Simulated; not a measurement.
**Energy profile**

The step: C₂H₆Si (C[Si]C) + NH₃ → C₂H₉NSi (C[SiH](C)N); bonds formed: Si1–H4; dative contacts that become bonds: Si1–N5; bonds broken: H4–N5 (atoms numbered as in the saddle structure below).

Si1  (-0.637, 0.244, 0.315)
C2  (0.847, 1.205, 0.971)
C3  (-0.216, -1.584, 0.481)
H4  (-1.728, 0.513, -0.880)
N5  (-0.594, 0.391, -1.584)
H6  (1.766, 0.845, 0.495)
H7  (0.752, 2.277, 0.785)
H8  (0.944, 1.067, 2.052)
H9  (0.773, -1.798, 0.058)
H10  (-0.956, -2.211, -0.022)
H11  (-0.201, -1.882, 1.533)
H12  (-0.316, -0.366, -2.201)
H13  (-0.434, 1.298, -2.001)
(Å)

Electronic energies by CCSD(T) at an estimated basis limit (MP2 extrapolated from triple and quadruple zeta, plus CCSD(T) − MP2 in triple zeta), on PBE0-D4/def2-TZVP structures; C₂H₉NSi, closed shell; no counterpoise correction. Computed with an electronic-structure code (basis: def2-TZVPP and def2-QZVPP); correlated methods freeze the cores. Extrapolation: Hartree–Fock as exp(−7.88 √X), correlation as X^−2.97.

(1) Give the profile in eV, counted from the separated reactants. (An estimate is asked for; the value comes from the calculation.)

No T1 diagnostic of these runs exceeds 0.012. The restricted Hartree–Fock reference is unstable towards an unrestricted one at one or more of these structures.

Results:

(1) Computed:
```json
{"point": "separated: C₂H₆Si (linked as [CH3][Si][CH3]; Si1, C2, C3, H6, H7, H8, H9, H10, H11; singlet) + NH₃ (H4, N5, H12, H13; singlet)", "eV": "0.000"}
{"point": "start structure", "eV": "-0.963"}
{"point": "saddle", "eV": "0.438"}
{"point": "end structure", "eV": "-2.920"}
```

Losses and insertions of silylenes and their heavier kin drive the gas-phase chemistry of silicon and germanium vapour deposition.

For scale, one of the runs: CCSD(T)/def2-TZVPP, 261 basis functions, launched by `dft run in.yaml --threads 4 --pin off --events-out ev --progress --plain --max-ram 9574MiB`. The run took 2.3 min on 4 CPU threads of an Arm Neoverse V1 (shared host), with 6.2 GiB of host memory at its peak.
